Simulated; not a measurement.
Nudged elastic band run: C₂H₁₀OSi

The input (input.yaml):

```yaml
crystal:
  periodic: [false, false, false]
  atoms:
    - { symbol: Si, position_ang: [-1.199323, 0.214388, 0.493614] }
    - { symbol: C, position_ang: [0.057617, -0.783083, -0.477948] }
    - { symbol: C, position_ang: [0.707813, 0.023461, -1.61585] }
    - { symbol: H, position_ang: [-2.282678, 0.701939, -0.414818] }
    - { symbol: H, position_ang: [-0.550507, 1.427824, 1.079909] }
    - { symbol: O, position_ang: [-1.811984, -0.781905, 1.68704] }
    - { symbol: H, position_ang: [2.62237, 0.782154, 1.739892] }
    - { symbol: H, position_ang: [1.90301, 0.92952, 1.626249] }
    - { symbol: H, position_ang: [0.82539, -1.14885, 0.215753] }
    - { symbol: H, position_ang: [-0.440227, -1.675376, -0.879269] }
    - { symbol: H, position_ang: [1.233914, 0.90584, -1.232922] }
    - { symbol: H, position_ang: [1.438405, -0.579916, -2.166635] }
    - { symbol: H, position_ang: [-0.039498, 0.373536, -2.337865] }
    - { symbol: H, position_ang: [-2.464501, -0.389432, 2.28285] }
magnetization:
  spin_polarized: true
basis:
  gaussian: { orbitals: "6-31G*" }
hamiltonian:
  xc: b3lyp
  dispersion: d4
neb:
  order_check: false
  images: 5
  f_tol: 0.05
  max_iterations: 60
  final_atoms:
    - { symbol: Si, position_ang: [-1.29217585, 1.44045322, 1.22550011] }
    - { symbol: C, position_ang: [0.72160227, -1.45412561, -0.7078954] }
    - { symbol: C, position_ang: [1.2119295, -0.19706103, -1.43033192] }
    - { symbol: H, position_ang: [-1.85760032, 0.98323077, -0.07563565] }
    - { symbol: H, position_ang: [-2.35776819, 2.21743301, 1.92212269] }
    - { symbol: O, position_ang: [-0.73572123, 0.17126893, 2.15572018] }
    - { symbol: H, position_ang: [0.41381284, -1.22370866, 0.31788285] }
    - { symbol: H, position_ang: [-0.12170568, 2.31563955, 0.98837534] }
    - { symbol: H, position_ang: [1.50907141, -2.21560562, -0.65798793] }
    - { symbol: H, position_ang: [-0.13637742, -1.90049653, -1.2259714] }
    - { symbol: H, position_ang: [2.06631774, 0.25256049, -0.91026552] }
    - { symbol: H, position_ang: [1.5282392, -0.42040819, -2.45664252] }
    - { symbol: H, position_ang: [0.42341991, 0.56286657, -1.48701797] }
    - { symbol: H, position_ang: [-1.37324318, -0.53194691, 2.34214714] }
  initial_path:
    images:
      - { positions_ang: [[-1.199323, 0.214388, 0.493614], [0.057617, -0.783083, -0.477948], [0.707813, 0.023461, -1.61585], [-2.282678, 0.701939, -0.414818], [-0.550507, 1.427824, 1.079909], [-1.811984, -0.781905, 1.68704], [2.62237, 0.782154, 1.739892], [1.90301, 0.92952, 1.626249], [0.82539, -1.14885, 0.215753], [-0.440227, -1.675376, -0.879269], [1.233914, 0.90584, -1.232922], [1.438405, -0.579916, -2.166635], [-0.039498, 0.373536, -2.337865], [-2.464501, -0.389432, 2.28285]] }
      - { positions_ang: [[-1.11926586, 0.30766185, 0.58489485], [0.1462704, -0.77264862, -0.47272422], [0.82282683, 0.04460124, -1.57821719], [-2.26729691, 0.52406925, -0.25099255], [-0.63810485, 1.59213513, 0.90718926], [-1.58954474, -0.56538545, 1.87639873], [1.97538744, 0.51500639, 1.38763523], [1.53523277, 0.82730602, 1.55641588], [0.88432041, -1.26080654, 0.14140735], [-0.42975002, -1.57384424, -0.9156716], [1.4005181, 0.86975666, -1.16566196], [1.50386777, -0.56362469, -2.17422022], [0.08577405, 0.46922333, -2.25452036], [-2.31043438, -0.41335032, 2.3580668]] }
      - { positions_ang: [[-1.03920872, 0.4009357, 0.67617571], [0.2349238, -0.76221423, -0.46750045], [0.93784066, 0.06574148, -1.54058437], [-2.25191583, 0.34619951, -0.0871671], [-0.7257027, 1.75644625, 0.73446952], [-1.36710548, -0.3488659, 2.06575745], [1.32840488, 0.24785877, 1.03537847], [1.16745555, 0.72509203, 1.48658275], [0.94325082, -1.37276309, 0.06706171], [-0.41927305, -1.47231249, -0.95207421], [1.56712219, 0.83367333, -1.09840192], [1.56933053, -0.54733339, -2.18180544], [0.21104611, 0.56491066, -2.17117573], [-2.15636776, -0.43726863, 2.4332836]] }
      - { positions_ang: [[-0.95915158, 0.49420955, 0.76745656], [0.3235772, -0.75177985, -0.46227667], [1.05285449, 0.08688172, -1.50295156], [-2.23653474, 0.16832976, 0.07665835], [-0.81330055, 1.92075738, 0.56174978], [-1.14466623, -0.13234636, 2.25511618], [0.68142232, -0.01928884, 0.6831217], [0.79967832, 0.62287805, 1.41674963], [1.00218122, -1.48471963, -0.00728394], [-0.40879607, -1.37078073, -0.98847681], [1.73372629, 0.79758999, -1.03114188], [1.6347933, -0.53104208, -2.18939066], [0.33631816, 0.66059799, -2.08783109], [-2.00230114, -0.46118695, 2.5085004]] }
      - { positions_ang: [[-1.07015967, 0.80962411, 0.92013774], [0.45625222, -0.9858951, -0.54414958], [1.10587949, -0.00776586, -1.47874501], [-2.11022327, 0.43996343, 0.02589369], [-1.3281231, 2.01964925, 1.01520742], [-1.00835123, -0.03114126, 2.22198418], [0.59221916, -0.42076211, 0.56137542], [0.49255032, 1.18713188, 1.2739582], [1.17114462, -1.72834829, -0.22418527], [-0.31798986, -1.54735266, -1.06764167], [1.84459011, 0.61591349, -0.99084976], [1.59927527, -0.49416412, -2.27847462], [0.36535208, 0.62802085, -1.88756005], [-1.79261515, -0.4847736, 2.45304931]] }
      - { positions_ang: [[-1.18116776, 1.12503867, 1.07281893], [0.58892725, -1.22001035, -0.62602249], [1.1589045, -0.10241345, -1.45453846], [-1.98391179, 0.7115971, -0.02487098], [-1.84294564, 2.11854113, 1.46866506], [-0.87203623, 0.07006383, 2.18885218], [0.503016, -0.82223538, 0.43962914], [0.18542232, 1.75138572, 1.13116677], [1.34010802, -1.97197696, -0.4410866], [-0.22718364, -1.7239246, -1.14680654], [1.95545392, 0.43423699, -0.95055764], [1.56375723, -0.45728615, -2.36755857], [0.39438599, 0.59544371, -1.68728901], [-1.58292916, -0.50836026, 2.39759823]] }
      - { positions_ang: [[-1.29217585, 1.44045322, 1.22550011], [0.72160227, -1.45412561, -0.7078954], [1.2119295, -0.19706103, -1.43033192], [-1.85760032, 0.98323077, -0.07563565], [-2.35776819, 2.21743301, 1.92212269], [-0.73572123, 0.17126893, 2.15572018], [0.41381284, -1.22370866, 0.31788285], [-0.12170568, 2.31563955, 0.98837534], [1.50907141, -2.21560562, -0.65798793], [-0.13637742, -1.90049653, -1.2259714], [2.06631774, 0.25256049, -0.91026552], [1.5282392, -0.42040819, -2.45664252], [0.42341991, 0.56286657, -1.48701797], [-1.37324318, -0.53194691, 2.34214714]] }
```

Launched with:

```bash
$ dft run input.yaml --threads 2 --pin off --max-ram 3072MiB --backend cpu --events-out ev --progress --plain --runs-dir out
```

Output, in part (warnings, iteration lines, the closing report on the highest movable image, with atoms numbered from 0):

```
NEB end point (image 0): max|allowed force component| = 6.069e-3 eV/Å (the criterion of neb.relax_end_points is 1.000e-2)
NEB end point (image 6): max|allowed force component| = 2.018e-2 eV/Å (the criterion of neb.relax_end_points is 1.000e-2)
NEB iter   1: max|band force component| = 9.811e0 eV/Å  barrier→ = 3.9111 eV  barrier← = 4.2533 eV  Δτ_max = 0.2000 Å  (189 SCF iters)
NEB iter   2: max|band force component| = 3.109e0 eV/Å  barrier→ = 3.2289 eV  barrier← = 3.5711 eV  Δτ_max = 0.2000 Å  (144 SCF iters)
NEB iter   3: max|band force component| = 1.252e0 eV/Å  barrier→ = 3.4302 eV  barrier← = 3.7723 eV  Δτ_max = 0.1497 Å  (137 SCF iters)
NEB iter   4: max|band force component| = 5.979e-1 eV/Å  barrier→ = 3.5209 eV  barrier← = 3.8631 eV  Δτ_max = 0.2000 Å  (136 SCF iters)
NEB iter   5: max|band force component| = 8.055e-1 eV/Å  barrier→ = 3.5806 eV  barrier← = 3.9227 eV  CI = image 3  Δτ_max = 0.2000 Å  (140 SCF iters)
NEB iter   6: max|band force component| = 5.219e-1 eV/Å  barrier→ = 3.3459 eV  barrier← = 3.6880 eV  CI = image 3  Δτ_max = 0.2000 Å  (131 SCF iters)
NEB iter   7: max|band force component| = 1.192e0 eV/Å  barrier→ = 3.2276 eV  barrier← = 3.5698 eV  CI = image 3  Δτ_max = 0.1006 Å  (135 SCF iters)
NEB iter   8: max|band force component| = 5.527e-1 eV/Å  barrier→ = 3.1884 eV  barrier← = 3.5306 eV  CI = image 3  Δτ_max = 0.2000 Å  (129 SCF iters)
NEB iter   9: max|band force component| = 4.158e-1 eV/Å  barrier→ = 3.1308 eV  barrier← = 3.4730 eV  CI = image 3  Δτ_max = 0.2000 Å  (129 SCF iters)
NEB iter  10: max|band force component| = 3.516e-1 eV/Å  barrier→ = 3.1018 eV  barrier← = 3.4439 eV  CI = image 3  Δτ_max = 0.1574 Å  (128 SCF iters)
NEB iter  11: max|band force component| = 4.034e-1 eV/Å  barrier→ = 3.0875 eV  barrier← = 3.4296 eV  CI = image 3  Δτ_max = 0.0787 Å  (128 SCF iters)
NEB iter  12: max|band force component| = 2.769e-1 eV/Å  barrier→ = 3.0725 eV  barrier← = 3.4146 eV  CI = image 3  Δτ_max = 0.0787 Å  (131 SCF iters)
NEB iter  13: max|band force component| = 1.970e-1 eV/Å  barrier→ = 3.0617 eV  barrier← = 3.4039 eV  CI = image 3  Δτ_max = 0.0788 Å  (128 SCF iters)
NEB iter  14: max|band force component| = 1.408e-1 eV/Å  barrier→ = 3.0515 eV  barrier← = 3.3936 eV  CI = image 3  Δτ_max = 0.0768 Å  (126 SCF iters)
NEB iter  15: max|band force component| = 1.913e-1 eV/Å  barrier→ = 3.0447 eV  barrier← = 3.3868 eV  CI = image 3  Δτ_max = 0.0387 Å  (125 SCF iters)
NEB iter  16: max|band force component| = 1.632e-1 eV/Å  barrier→ = 3.0405 eV  barrier← = 3.3826 eV  CI = image 3  Δτ_max = 0.0769 Å  (127 SCF iters)
NEB iter  17: max|band force component| = 6.910e-2 eV/Å  barrier→ = 3.0349 eV  barrier← = 3.3770 eV  CI = image 3  Δτ_max = 0.0986 Å  (127 SCF iters)
NEB iter  18: max|band force component| = 4.300e-2 eV/Å  barrier→ = 3.0336 eV  barrier← = 3.3758 eV  CI = image 3  Δτ_max = 0.0000 Å  (264 SCF iters)
Total energy: -12159.71384863 eV, -446.8612417870 hartree
Atom 0 at    -0.696756     0.472512     0.902122 Å, force    -0.019177    -0.013989     0.047352 eV/Å
Atom 1 at     0.623896    -0.718449    -0.366835 Å, force     0.011327     0.015104     0.002430 eV/Å
Atom 2 at     0.788207     0.111682    -1.641898 Å, force    -0.002406    -0.001897    -0.017747 eV/Å
Atom 3 at    -1.739778     0.238011    -0.169306 Å, force     0.002743    -0.001361    -0.000759 eV/Å
Atom 4 at    -0.219002     1.857326     0.683356 Å, force     0.004920     0.001726     0.000954 eV/Å
Atom 5 at    -1.616541     0.020641     2.226138 Å, force     0.003671     0.006944    -0.037267 eV/Å
Atom 6 at     0.744425    -0.256551     0.961391 Å, force    -0.012029    -0.015218    -0.004706 eV/Å
Atom 7 at     0.611646     0.198400     1.960188 Å, force     0.006683     0.014186    -0.012039 eV/Å
Atom 8 at     1.595155    -1.162412    -0.086327 Å, force     0.003397     0.002775    -0.008413 eV/Å
Atom 9 at    -0.056045    -1.568980    -0.494556 Å, force    -0.003047    -0.003530    -0.001444 eV/Å
Atom 10 at     1.485220     0.942016    -1.487118 Å, force    -0.001065     0.000217     0.006762 eV/Å
Atom 11 at     1.177506    -0.498226    -2.466613 Å, force    -0.000170    -0.008799     0.011482 eV/Å
Atom 12 at    -0.170316     0.532314    -1.965746 Å, force     0.004798     0.003631     0.003474 eV/Å
Atom 13 at    -2.527816    -0.168184     1.945204 Å, force     0.000355     0.000213     0.009922 eV/Å
Dipole moment:     0.006363    -0.179020    -0.389804 e Å
```

The run converged. Neighbouring images differ by up to 3.2 eV, so the band resolves the path poorly. A vibrational analysis at the climbing image gives one clearly imaginary mode, 1624i cm⁻¹: a first-order saddle point. The orbitals stay closed-shell, which can raise the energy where a bond breaks towards radicals; this wasn't checked here.

Final band (atoms are numbered from 1 in the order of the input):

```json
{"image": "0", "path coordinate (Å)": "0.00", "energy (eV)": "0.00", "Si1–C2 (Å)": "1.88", "H7–H8 (Å)": "0.74", "Si1–H8 (Å)": "3.38"}
{"image": "1", "path coordinate (Å)": "1.45", "energy (eV)": "0.02", "Si1–C2 (Å)": "1.88", "H7–H8 (Å)": "0.74", "Si1–H8 (Å)": "3.34"}
{"image": "2", "path coordinate (Å)": "2.90", "energy (eV)": "0.32", "Si1–C2 (Å)": "1.90", "H7–H8 (Å)": "0.74", "Si1–H8 (Å)": "2.65"}
{"image": "3", "path coordinate (Å)": "4.35", "energy (eV)": "3.03", "Si1–C2 (Å)": "2.18", "H7–H8 (Å)": "1.11", "Si1–H8 (Å)": "1.70"}
{"image": "4", "path coordinate (Å)": "6.56", "energy (eV)": "-0.19", "Si1–C2 (Å)": "3.49", "H7–H8 (Å)": "2.04", "Si1–H8 (Å)": "1.48"}
{"image": "5", "path coordinate (Å)": "8.77", "energy (eV)": "-0.31", "Si1–C2 (Å)": "3.88", "H7–H8 (Å)": "2.64", "Si1–H8 (Å)": "1.48"}
{"image": "6", "path coordinate (Å)": "10.98", "energy (eV)": "-0.34", "Si1–C2 (Å)": "4.02", "H7–H8 (Å)": "3.64", "Si1–H8 (Å)": "1.48"}
```

Time of the run: 120 s on 2 threads of AMD EPYC 9B45 (Zen 5), with other jobs on the host, peak memory 0.25 GiB.
